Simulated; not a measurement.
Results of a calculation; reference values are marked as such.
Er IV, configuration [Kr] 4d10 4f11 5s2 5p4 5f2 (not the ground configuration). Level of theory: scalar-relativistic Kohn-Sham, r2SCAN, spin-polarised, spherical densities, finite nucleus; open shells are filled with parallel spins first (spin-orbit coupling, left out, can overturn this in heavy ions); meta-GGA in the generalised Kohn-Sham scheme; Fermi nuclear charge, rms radius 5.2516 fm (a radial shooting solver on a logarithmic mesh with Libxc functionals).

Unscreened Slater integrals over Kohn-Sham orbitals (hartree). They are taken over the spin-up orbitals.

| integral | value |
|---|---|
| F0(5f,5f) | 0.23986 |
| F2(5f,5f) | 0.12815 |
| F4(5f,5f) | 0.085028 |
| F6(5f,5f) | 0.062723 |
| F0(5f,4f) | 0.31637 |
| F2(5f,4f) | 0.037600 |
| F4(5f,4f) | 0.014632 |
| F6(5f,4f) | 0.0090225 |
| G0(5f,4f) | 0.014216 |
| G2(5f,4f) | 0.013881 |
| G4(5f,4f) | 0.0099150 |
| G6(5f,4f) | 0.0074480 |
| F0(5f,5p) | 0.30364 |
| F2(5f,5p) | 0.073005 |
| G2(5f,5p) | 0.024636 |
| G4(5f,5p) | 0.017192 |
| F0(5f,5s) | 0.30623 |
| G3(5f,5s) | 0.011263 |
| F0(4f,4f) | 1.2497 |
| F2(4f,4f) | 0.59311 |
| F4(4f,4f) | 0.37185 |
| F6(4f,4f) | 0.26743 |
| F0(4f,5p) | 0.78876 |
| F2(4f,5p) | 0.27222 |
| G2(4f,5p) | 0.13618 |
| G4(4f,5p) | 0.10703 |
| F0(4f,5s) | 0.87244 |
| G3(4f,5s) | 0.15831 |
| F0(5p,5p) | 0.65837 |
| F2(5p,5p) | 0.35832 |
| F0(5p,5s) | 0.69785 |
| G1(5p,5s) | 0.47148 |
| F0(5s,5s) | 0.74814 |

Derived for the open shells (J is the average intra-shell exchange parameter used in DFT+U). 4f: F4/F2 = 0.627, F6/F2 = 0.451, J = (286 F2 + 195 F4 + 250 F6)/6435 = 0.04802 hartree. 5p: J = F2/5 = 0.07166 hartree. 5f: F4/F2 = 0.663, F6/F2 = 0.489, J = (286 F2 + 195 F4 + 250 F6)/6435 = 0.01071 hartree.

The calculation behind this took 0.24 s of wall time on one thread (processor not recorded).
